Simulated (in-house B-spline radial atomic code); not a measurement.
Orbital energies and mean radii along the 113-electron series, configuration [Rn] 5f14 6d10 7s2 7p1. The effective charge is n√(-2ε), a non-relativistic measure. Computed with an all-electron radial atomic-structure program (B-spline basis): Dirac-Hartree-Fock, average of the configuration, finite nuclei.

For ions that NIST doesn't list, the configuration is carried over from the isoelectronic series.

```json
{"ion": "Fl+", "Z": "114", "energy of 6d5/2 (Eh)": "-1.0643", "mean radius of 6d5/2 (bohr)": "1.5733", "energy of 5f5/2 (Eh)": "-4.6155", "mean radius of 5f5/2 (bohr)": "0.66673", "energy of 6p3/2 (Eh)": "-3.2846", "mean radius of 6p3/2 (bohr)": "1.1754", "energy of 7p1/2 (Eh)": "-0.61369", "mean radius of 7p1/2 (bohr)": "2.601", "effective charge of 6d5/2": "8.7538"}
{"ion": "Mc2+", "Z": "115", "energy of 6d5/2 (Eh)": "?", "mean radius of 6d5/2 (bohr)": "?", "energy of 5f5/2 (Eh)": "?", "mean radius of 5f5/2 (bohr)": "?", "energy of 6p3/2 (Eh)": "?", "mean radius of 6p3/2 (bohr)": "?", "energy of 7p1/2 (Eh)": "?", "mean radius of 7p1/2 (bohr)": "?", "effective charge of 6d5/2": "?"}
{"ion": "Lv3+", "Z": "116", "energy of 6d5/2 (Eh)": "?", "mean radius of 6d5/2 (bohr)": "?", "energy of 5f5/2 (Eh)": "?", "mean radius of 5f5/2 (bohr)": "?", "energy of 6p3/2 (Eh)": "?", "mean radius of 6p3/2 (bohr)": "?", "energy of 7p1/2 (Eh)": "?", "mean radius of 7p1/2 (bohr)": "?", "effective charge of 6d5/2": "?"}
{"ion": "Ts4+", "Z": "117", "energy of 6d5/2 (Eh)": "-2.7405", "mean radius of 6d5/2 (bohr)": "1.3578", "energy of 5f5/2 (Eh)": "-7.4035", "mean radius of 5f5/2 (bohr)": "0.62015", "energy of 6p3/2 (Eh)": "-5.3545", "mean radius of 6p3/2 (bohr)": "1.0842", "energy of 7p1/2 (Eh)": "-1.9465", "mean radius of 7p1/2 (bohr)": "2.0063", "effective charge of 6d5/2": "14.047"}
{"ion": "Og5+", "Z": "118", "energy of 6d5/2 (Eh)": "-3.3892", "mean radius of 6d5/2 (bohr)": "1.3041", "energy of 5f5/2 (Eh)": "-8.4536", "mean radius of 5f5/2 (bohr)": "0.60622", "energy of 6p3/2 (Eh)": "-6.1387", "mean radius of 6p3/2 (bohr)": "1.0568", "energy of 7p1/2 (Eh)": "-2.4755", "mean radius of 7p1/2 (bohr)": "1.8864", "effective charge of 6d5/2": "15.621"}
```

Problem. Fill in the row of Mc2+.

Solution. energy of 6d5/2 (Eh): -1.5734; mean radius of 6d5/2 (bohr): 1.4895; energy of 5f5/2 (Eh): -5.479; mean radius of 5f5/2 (bohr): 0.65033; energy of 6p3/2 (Eh): -3.9224; mean radius of 6p3/2 (bohr): 1.1435; energy of 7p1/2 (Eh): -1.0131; mean radius of 7p1/2 (bohr): 2.3394; effective charge of 6d5/2: 10.643.

Problem. Fill in the row of Lv3+.

Solution. energy of 6d5/2 (Eh): -2.134; mean radius of 6d5/2 (bohr): 1.4189; energy of 5f5/2 (Eh): -6.4106; mean radius of 5f5/2 (bohr): 0.63483; energy of 6p3/2 (Eh): -4.6145; mean radius of 6p3/2 (bohr): 1.1131; energy of 7p1/2 (Eh): -1.4584; mean radius of 7p1/2 (bohr): 2.1524; effective charge of 6d5/2: 12.396.

Problem. How does the screening of 6d5/2 change?

Solution. Z less the effective charge goes from 105.25 at Z = 114 to 102.38 at Z = 118.

Run times: 5 timed runs behind this took 1.9 to 2.5 s of wall time each (median 2.2 s), on one thread (processor not recorded).
